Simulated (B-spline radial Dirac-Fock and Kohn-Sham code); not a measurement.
**Binding energies of Pu at several levels of theory**

System: the Pu atom in the configuration [Rn] 5f6 7s2.

The density-functional columns are spherical, spin-unpolarised Dirac-Kohn-Sham results without Breit or QED terms: −ε is minus the orbital energy of the initial state and ΔSCF the difference of two total energies. The reference in the last column comes from relaxed Dirac-Fock hole states (ΔSCF) with Breit and QED corrections and a finite nucleus. All numbers are from a B-spline atomic structure program, in eV; a selection of levels is shown. The Kohn-Sham columns are given as differences from the reference. For the 1s level of heavy atoms much of the gap between ΔSCF and the reference is the Breit and QED part, -794.1 eV here; for other levels the error of the functional can be larger.

```tsv
level	LDA −ε − DF	LDA ΔSCF − DF	PBE −ε − DF	PBE ΔSCF − DF	Dirac-Fock
1s	-3.7	+792.1	+84.9	+884.0	121784.0
2s	-183.0	-31.3	-168.3	-17.0	23116.0
2p1/2	-105.7	+94.8	-98.2	+102.2	22269.2
2p3/2	-151.7	+0.9	-148.6	+3.8	18058.8
3s	-115.7	-71.5	-111.7	-67.7	5943.5
3p1/2	-90.1	-41.7	-88.3	-40.0	5560.3
3p3/2	-92.2	-51.6	-91.6	-51.1	4576.4
3d3/2	-67.2	-17.3	-67.3	-17.5	3976.6
3d5/2	-70.3	-23.1	-70.5	-23.3	3781.9
4s	-68.1	-49.7	-66.1	-47.8	1569.2
4p1/2	-57.1	-38.5	-56.1	-37.6	1394.8
4p3/2	-55.7	-39.2	-54.7	-38.3	1133.2
4d3/2	-40.6	-23.9	-40.4	-23.8	855.7
4d5/2	-40.4	-24.2	-40.1	-24.1	807.9
4f5/2	-19.0	-2.0	-19.3	-2.4	440.9
4f7/2	-19.4	-2.7	-19.7	-3.0	428.7
5s	-24.7	-16.2	-24.8	-16.4	359.9
5p1/2	-18.8	-10.6	-19.2	-11.0	289.2
5p3/2	-19.9	-12.5	-19.8	-12.4	226.7
5d3/2	-9.2	-2.3	-9.3	-2.4	120.4
5d5/2	-9.3	-2.5	-9.3	-2.6	111.0
5f	-2.0	+3.1	-2.2	+2.9	4.10
6s	-7.3	-2.2	-7.6	-2.5	56.23
6p1/2	-3.7	+1.2	-3.9	+0.9	33.82
6p3/2	-3.4	+1.0	-3.6	+0.8	23.64
7s	-0.9	+1.6	-1.1	+1.4	4.93
```

Values without a named source are computed, but for edge energies of neutral atoms, which are taken from tables.
